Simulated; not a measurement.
AuCl, charge -1, doublet, at the geometry of the source list (the multiplicity is a formal guess) (core potentials on Au) (a gas-phase anion).

The program was given this input:
Input:
```yaml
crystal:
  periodic: [false, false, false]
  atoms:
    - {symbol: Au, position_ang: [-0.68490000, -0.60480000, -0.64320000]}
    - {symbol: Cl, position_ang: [0.68490000, 0.60480000, 0.64320000]}
basis:
  gaussian:
    orbitals: def2-TZVP
hamiltonian:
  xc: cam_b3lyp
total_charge: -1
magnetization: {spin_polarized: true, initial_magnetization: 1}
```

**Question.** Estimate the number of basis functions that CAM-B3LYP/def2-TZVP returns for this input.

**Answer.** 77

**Question.** Give the total energy at the level CAM-B3LYP/def2-TZVP.

**Answer.** -595.996749 Ha

**Question.** What is the computed <S^2> (CAM-B3LYP/def2-TZVP)?

**Answer.** 0.754
